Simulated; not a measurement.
Species: K XIV. Configuration: 1s1.75 2s2 2p2 3d0.25 (fractional occupations, a model configuration). Method: non-relativistic Kohn-Sham, AM05, spin-polarised, spherical densities, point nucleus; open shells are filled with parallel spins first; computed with a radial shooting solver on a logarithmic mesh with Libxc functionals.

Normalised radial functions P(r) = r R(r), r in bohr:

r           2s up   2p up  2p down
0.008711   0.3812  0.0179   0.0176
0.009744   0.4177  0.0222   0.0218
0.01081    0.4538  0.0270   0.0266
0.01209    0.4947  0.0334   0.0329
0.01353    0.5376  0.0412   0.0406
0.01501    0.5789  0.0500   0.0493
0.01679    0.6243  0.0616   0.0607
0.01863    0.6669  0.0745   0.0734
0.02083    0.7123  0.0913   0.0900
0.02312    0.7531  0.1101   0.1085
0.02586    0.7943  0.1342   0.1323
0.02892    0.8308  0.1632   0.1609
0.03209    0.8589  0.1951   0.1923
0.0359     0.8806  0.2357   0.2323
0.03983    0.8905  0.2798   0.2758
0.04455    0.8875  0.3352   0.3305
0.04943    0.8691  0.3947   0.3891
0.05529    0.8296  0.4681   0.4615
0.06185    0.7665  0.5518   0.5440
0.06862    0.6841  0.6390   0.6300
0.07676    0.5673  0.7431   0.7326
0.08517    0.4317  0.8486   0.8366
0.09526    0.2559  0.9705   0.9567
0.1057     0.0661  1.0895   1.0740
0.1182    -0.1636  1.2210   1.2037
0.1322    -0.4141  1.3517   1.3326
0.1467    -0.6580  1.4678   1.4473
0.1641    -0.9225  1.5810   1.5597
0.1821    -1.1585  1.6691   1.6482
0.2037    -1.3884  1.7383   1.7193
0.226     -1.5662  1.7727   1.7566
0.2528    -1.7057  1.7717   1.7599
0.2828    -1.7798  1.7270   1.7206
0.3138    -1.7837  1.6453   1.6445
0.3509    -1.7171  1.5162   1.5213
0.3894    -1.5942  1.3633   1.3735
0.4356    -1.4082  1.1724   1.1871
0.4833    -1.2013  0.9818   0.9993
0.5406    -0.9623  0.7755   0.7945
0.6046    -0.7281  0.5819   0.6006
0.6709    -0.5315  0.4235   0.4404
0.7504    -0.3545  0.2829   0.2969
0.8327    -0.2275  0.1826   0.1935
0.9314    -0.1302  0.1056   0.1133
1.033     -0.0714  0.0588   0.0638
1.156     -0.0339  0.0284   0.0313
1.293     -0.0144  0.0123   0.0138
1.435     -0.0058  0.0051   0.0058
1.605     -0.0019  0.0017   0.0020
1.78      -0.0006  0.0006   0.0007
1.991     -0.0001  0.0001   0.0002
2.21      0.0000  0.0000   0.0000
2.472     0.0000  0.0000   0.0000

2s up: eigenvalue -812.63 eV, 1 radial node at r = 0.109 bohr, <r> = 0.352 bohr, 90 % of the charge inside 0.539 bohr. 2p up: eigenvalue -766.03 eV, 0 radial nodes, <r> = 0.304 bohr, 90 % of the charge inside 0.491 bohr. 2p down (empty): eigenvalue -746.00 eV, 0 radial nodes, <r> = 0.308 bohr, 90 % of the charge inside 0.498 bohr.

The calculation behind this took 0.05 s on one thread (processor not recorded).
